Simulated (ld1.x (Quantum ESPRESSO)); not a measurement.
## Pseudopotential generation for zinc (Zn): TM, PBE, scalar-relativistic.

* Element: zinc
* Generator: ld1.x (Quantum ESPRESSO) 7.5
* Type: norm-conserving Troullier–Martins (Kleinman–Bylander form)
* Functional: PBE
* Relativity: scalar-relativistic
* Frozen core: [Ne]
* Valence charge: 20
* Reference configuration: 3s2 3p6 3d10 4s1 4p0 (charge +1)
* Partial waves: 3p (bound): rc 0.80 bohr; 3d (bound): rc 1.20 bohr; 3s (bound): rc 0.95 bohr
* Local potential: the s channel
* Core correction: a·sin(br)/r model core inside 0.75 bohr

Occupied shells without a wave of their own: 4s. They enter only through the test configuration that unscreens the potential, and ld1.x also counts them in the model core charge.

All-electron outer shells of the reference configuration (PBE, scalar-relativistic, ld1.x):

```json
{"shell": "2p", "level (eV)": "-1013.55", "outermost node (bohr)": "–", "outermost maximum (bohr)": "0.15"}
{"shell": "3s", "level (eV)": "-138.90", "outermost node (bohr)": "0.28", "outermost maximum (bohr)": "0.59"}
{"shell": "3p", "level (eV)": "-93.08", "outermost node (bohr)": "0.25", "outermost maximum (bohr)": "0.59"}
{"shell": "3d", "level (eV)": "-19.76", "outermost node (bohr)": "–", "outermost maximum (bohr)": "0.57"}
{"shell": "4s", "level (eV)": "-14.00", "outermost node (bohr)": "0.84", "outermost maximum (bohr)": "1.99"}
{"shell": "4p", "level (eV)": "-7.78", "outermost node (bohr)": "0.91", "outermost maximum (bohr)": "2.55"}
```

What the tests gave:

| Item | Value |
| --- | --- |
| Cutoffs needed | 200 Ry and over 300 Ry (the cutoffs (Ry, on a coarse ladder) from which the occupation-weighted sum of valence levels, in a spherical-Bessel basis at the reference potential, stays within 10 and 1 mRy of its value at 400 Ry) |
| Ghost test | no extra level below or beside the all-electron valence levels (p, d, s, f tested) (spherical-Bessel basis up to 400 Ry, 20 bohr box) |
| Largest excitation error | -1293 meV (all-electron minus pseudo) for 3s2 3p6 3d9 4s0 4p0, out of 7 test configurations |

The potential misses its own reference levels by up to 0.6 eV. ld1.x takes every shell without a wave as core, so the model core holds the 4s electrons as well and exchange and correlation see them twice. This cancels in the reference configuration, but the file is broken for other ones, and its errors say nothing about a proper core correction.

Generation and tests took about 1.6 s on one core of a shared server CPU.
